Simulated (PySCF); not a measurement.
Computed structure and properties of Gd(Cp)3

System: Gd(Cp)3 (singlet in the valence; each metal's 4f electrons, 7 of them, lie in its core potential, out of spins and levels); start: template (C3h). Method: PySCF 2.14.0, RKS BP86, Gd lcecp-1-SVP with ECP53, C def2-SVP, H def2-SVP; non-relativistic Hamiltonian with scalar-relativistic core potentials where named; density fitting; no spin-orbit coupling.

Input of the relaxation:

```python
mol = gto.M(atom='''
Gd     0.00000     0.00000     0.00000
C      2.29279    -1.21001     0.00000
C      2.29282    -0.37390    -1.15080
C      2.29282     0.97893    -0.71120
C      2.29282     0.97893     0.71120
C      2.29282    -0.37390     1.15080
H      2.34279    -2.30002     0.00000
H      2.34281    -0.71071    -2.18740
H      2.34281     1.86069    -1.35190
H      2.34281     1.86069     1.35190
H      2.34281    -0.71071     2.18740
C     -0.09850     2.59061     0.00000
C     -0.82260     2.17258    -1.15080
C     -1.99418     1.49617    -0.71120
C     -1.99418     1.49617     0.71120
C     -0.82260     2.17258     1.15080
H      0.82049     3.17892     0.00000
H     -0.55592     2.38429    -2.18740
H     -2.78281     1.09859    -1.35190
H     -2.78281     1.09859     1.35190
H     -0.55592     2.38429     2.18740
C     -2.19429    -1.38061     0.00000
C     -1.47021    -1.79869    -1.15080
C     -0.29863    -2.47510    -0.71120
C     -0.29863    -2.47510     0.71120
C     -1.47021    -1.79869     1.15080
H     -3.16327    -0.87890     0.00000
H     -1.78690    -1.67358    -2.18740
H      0.44000    -2.95928    -1.35190
H      0.44000    -2.95928     1.35190
H     -1.78690    -1.67358     2.18740''',
    basis={'Gd': 'lcecp-1-SVP', 'C': 'def2-SVP', 'H': 'def2-SVP'},
    ecp={'Gd': 'lcecp-1-SVP'},
    charge=0, spin=0)
mf = dft.RKS(mol, xc='B88,P86')
mf.grids.atom_grid = (50, 194)  # f atoms: unpruned, at least (60, 302)
mf = mf.density_fit()  # fitting sets: Gd AutoAux, C def2-universal-JKFIT, H def2-universal-JKFIT
mf.conv_tol = 1e-08; mf.max_cycle = 55
mf.kernel(dm0)  # dm0: converged density of the start geometry
# quasi-Newton relaxation in Cartesian coordinates to a largest gradient under 0.00045 Eh/bohr, steps kept in the point group
```

Run from Python with OMP_NUM_THREADS=8; the lines above give its settings. Where DIIS fails, smearing, a level shift and second-order steps follow.
It took 3.4 min on 8 threads of Arm Neoverse V1, on a shared host, from the converged density of the start.

Course of the relaxation:

```tsv
step	energy above end (eV)	largest force component within the symmetry (eV/Å)
0	0.8054	1.036
1	0.4899	0.633
2	0.1762	0.226
3	0.0728	0.105
4	0.0245	0.084
5	0.0052	0.044
6	0.0007	0.028
7	0.0001	0.010
8	0.0000	0.007
9	0.0000	0.005
```

Relaxed geometry (C3h):

```xyz
31

Gd    0.0000    0.0000    0.0000
C     2.5034   -1.2238    0.0000
C     2.4710   -0.3874   -1.1532
C     2.4631    0.9756   -0.7117
C     2.4631    0.9756    0.7117
C     2.4710   -0.3874    1.1532
H     2.5415   -2.3201    0.0000
H     2.5130   -0.7268   -2.1986
H     2.4842    1.8614   -1.3607
H     2.4842    1.8614    1.3607
H     2.5130   -0.7268    2.1986
C    -0.1918    2.7799    0.0000
C    -0.9000    2.3336   -1.1532
C    -2.0765    1.6453   -0.7117
C    -2.0765    1.6453    0.7117
C    -0.9000    2.3336    1.1532
H     0.7386    3.3611    0.0000
H    -0.6271    2.5398   -2.1986
H    -2.8541    1.2207   -1.3607
H    -2.8541    1.2207    1.3607
H    -0.6271    2.5398    2.1986
C    -2.3115   -1.5561    0.0000
C    -1.5710   -1.9463   -1.1532
C    -0.3866   -2.6210   -0.7117
C    -0.3866   -2.6210    0.7117
C    -1.5710   -1.9463    1.1532
H    -3.2800   -1.0409    0.0000
H    -1.8860   -1.8129   -2.1986
H     0.3700   -3.0821   -1.3607
H     0.3700   -3.0821    1.3607
H    -1.8860   -1.8129    2.1986
```

| contact | Å |
| --- | --- |
| Gd1–C4 (Cp) | 2.743 |
| Gd1–C14 (Cp) | 2.743 |
| Gd1–C24 (Cp) | 2.743 |

On the finer grid (75, 302):

```yaml
HOMO: -4.86 eV
LUMO: -2.32 eV
Dipole_about_the_centre_of_mass: 0.00 D
Set_of_Mulliken_populations_of_Gd1_outside_the_core_potential: s 2.33, p 6.48, d 1.70, f 0.05
D3_BJ_dispersion_energy_not_in_the_energies: -2.003 eV
```

```
atom  Mulliken (e)  Löwdin (e)  spin (e)
 Gd1          0.45        0.22      0.00
  C2         -0.02       -0.05      0.00
  C3         -0.10       -0.07      0.00
  C4         -0.06       -0.06      0.00
  C5         -0.06       -0.06      0.00
  C6         -0.10       -0.07      0.00
  H7          0.03        0.04      0.00
  H8          0.04        0.05      0.00
  H9          0.04        0.05      0.00
 H10          0.04        0.05      0.00
 H11          0.04        0.05      0.00
 C12         -0.02       -0.05      0.00
 C13         -0.10       -0.07      0.00
 C14         -0.06       -0.06      0.00
 C15         -0.06       -0.06      0.00
 C16         -0.10       -0.07      0.00
 H17          0.03        0.04      0.00
 H18          0.04        0.05      0.00
 H19          0.04        0.05      0.00
 H20          0.04        0.05      0.00
 H21          0.04        0.05      0.00
 C22         -0.02       -0.05      0.00
 C23         -0.10       -0.07      0.00
 C24         -0.06       -0.06      0.00
 C25         -0.06       -0.06      0.00
 C26         -0.10       -0.07      0.00
 H27          0.03        0.04      0.00
 H28          0.04        0.05      0.00
 H29          0.04        0.05      0.00
 H30          0.04        0.05      0.00
 H31          0.04        0.05      0.00
```

The 4f levels lie in the core potential and are missing. Their spin isn't counted.

On the grid (50, 194), as all that follows. Harmonic modes: a minimum within the noise of the softest modes; lowest 35 cm⁻¹ (negative: unstable), highest 3171 cm⁻¹, zero-point energy 6.595 eV.

Taking off one Cp (charge -1, singlet; the rest: singlet) in vacuum, both parts rigid, costs 7.50 eV; the small basis without counterpoise inflates it. Most of it is the attraction of opposite charges; other ways to part are cheaper, and one spin state was tried for the rest.

Rigid scan of Cp along the line from its metal, all other atoms held (where the atom bridges, its other bond changes as well):

distance to the ring centre (Å), energy (eV) and a bar:
```
     2.19      0.608 #######
     2.29      0.239 ###
     2.39      0.053 #
     2.49      0.000 
     2.59      0.041 
     2.69      0.148 ##
     2.89      0.481 #####
     3.19      1.095 ############
     3.59      1.889 #####################
     4.09      2.691 ##############################
```

One start shape was tried, so this needn't be the lowest isomer.

An lcecp potential fixes the number of 4f electrons, so in runs with it no electron can move into or out of that shell.
